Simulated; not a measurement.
Input and output for NiCp(allyl) (C8H10Ni).

```yaml
crystal:
  periodic: [false, false, false]
  atoms:
    - {symbol: Ni, position_ang: [-0.030544, -0.007423, -0.190898]}
    - {symbol: C, position_ang: [-0.660664, 0.997853, 1.507037]}
    - {symbol: C, position_ang: [0.775812, 0.944202, 1.572773]}
    - {symbol: C, position_ang: [1.154799, -0.405959, 1.578017]}
    - {symbol: C, position_ang: [-0.043840, -1.195838, 1.504869]}
    - {symbol: C, position_ang: [-1.168874, -0.327075, 1.552479]}
    - {symbol: H, position_ang: [-1.255688, 1.910203, 1.491331]}
    - {symbol: H, position_ang: [1.441340, 1.806089, 1.584506]}
    - {symbol: H, position_ang: [2.171398, -0.795902, 1.592297]}
    - {symbol: H, position_ang: [-0.079869, -2.284528, 1.488737]}
    - {symbol: H, position_ang: [-2.216576, -0.621703, 1.552035]}
    - {symbol: C, position_ang: [0.102997, -1.211234, -1.751883]}
    - {symbol: C, position_ang: [0.488478, 0.119014, -2.041901]}
    - {symbol: C, position_ang: [-0.464992, 1.123560, -1.752120]}
    - {symbol: H, position_ang: [-0.921550, -1.542298, -1.960106]}
    - {symbol: H, position_ang: [0.856667, -2.004047, -1.768996]}
    - {symbol: H, position_ang: [1.537942, 0.374262, -2.228536]}
    - {symbol: H, position_ang: [-1.527077, 0.946857, -1.960432]}
    - {symbol: H, position_ang: [-0.159769, 2.174000, -1.769200]}
basis:
  gaussian: {orbitals: def2-mTZVPP}
hamiltonian: {xc: {name: r2SCAN}}
scf: {omitted_lower_state_checks: [starts]}
output: {forces: true}
```

```sh
$ dft run in.yaml --threads 4 --pin off --events-out ev --progress --plain --max-ram 8704MiB
```

It prints (some lines left out):

```
Functional definition: r2SCAN
2416 factors; their error is unknown
mean field evaluation 1: about -49480.4264 eV, gradient 9.1e1 eV
mean field evaluation 2: about -49445.4909 eV, gradient 1.7e2 eV
mean field evaluation 4: about -49500.5475 eV, gradient 8.7e0 eV
mean field evaluation 8: about -49500.6767 eV, gradient 1.3e0 eV
mean field evaluation 16: about -49500.6428 eV, gradient 7.0e-3 eV
mean field -49500.64281395 eV, -1819.1150706718 hartree, gradient 6.1e-5 eV, S^2 0.000000; 0 other end points of the search recorded, 0 dependent functions left out
reference -49500.64282708 eV, -1819.1150711543 hartree; 43, 43 occupied and 192, 192 virtual orbitals, 2416 factors
Total energy: -49500.64282708 eV, -1819.1150711543 hartree
Atom 0 at    -0.030544    -0.007423    -0.190898 Å, force     0.100562     0.025295     0.181772 eV/Å
Atom 1 at    -0.660664     0.997853     1.507037 Å, force    -0.228174     0.305676     0.104214 eV/Å
Atom 2 at     0.775812     0.944202     1.572773 Å, force     0.277155     0.257228     0.024169 eV/Å
Atom 3 at     1.154799    -0.405959     1.578017 Å, force     0.361999    -0.079801     0.009430 eV/Å
Atom 4 at    -0.043840    -1.195838     1.504869 Å, force    -0.025492    -0.384229     0.116911 eV/Å
Atom 5 at    -1.168874    -0.327075     1.552479 Å, force    -0.385729    -0.100123    -0.056671 eV/Å
Atom 6 at    -1.255688     1.910203     1.491331 Å, force     0.151378    -0.243400    -0.011739 eV/Å
Atom 7 at     1.441340     1.806089     1.584506 Å, force    -0.173254    -0.235172    -0.016532 eV/Å
Atom 8 at     2.171398    -0.795902     1.592297 Å, force    -0.271157     0.110565    -0.019338 eV/Å
Atom 9 at    -0.079869    -2.284528     1.488737 Å, force     0.004069     0.286453    -0.011213 eV/Å
Atom 10 at    -2.216576    -0.621703     1.552035 Å, force     0.286903     0.081483    -0.006674 eV/Å
Atom 11 at     0.102997    -1.211234    -1.751883 Å, force    -0.206586    -0.431630    -0.172297 eV/Å
Atom 12 at     0.488478     0.119014    -2.041901 Å, force     0.481561     0.117014    -0.081699 eV/Å
Atom 13 at    -0.464992     1.123560    -1.752120 Å, force    -0.384244     0.287423    -0.169986 eV/Å
Atom 14 at    -0.921550    -1.542298    -1.960106 Å, force     0.239998     0.086179     0.014453 eV/Å
Atom 15 at     0.856667    -2.004047    -1.768996 Å, force    -0.168495     0.208040     0.024322 eV/Å
Atom 16 at     1.537942     0.374262    -2.228536 Å, force    -0.257926    -0.062694     0.032622 eV/Å
Atom 17 at    -1.527077     0.946857    -1.960432 Å, force     0.252481     0.033779     0.014274 eV/Å
Atom 18 at    -0.159769     2.174000    -1.769200 Å, force    -0.055049    -0.262086     0.023981 eV/Å
Dipole moment:     0.040465     0.010105    -0.135511 e Å
Checks for a lower state left out: starts
```

Run time 18 s (4 threads of Arm Neoverse N1 on a shared host).
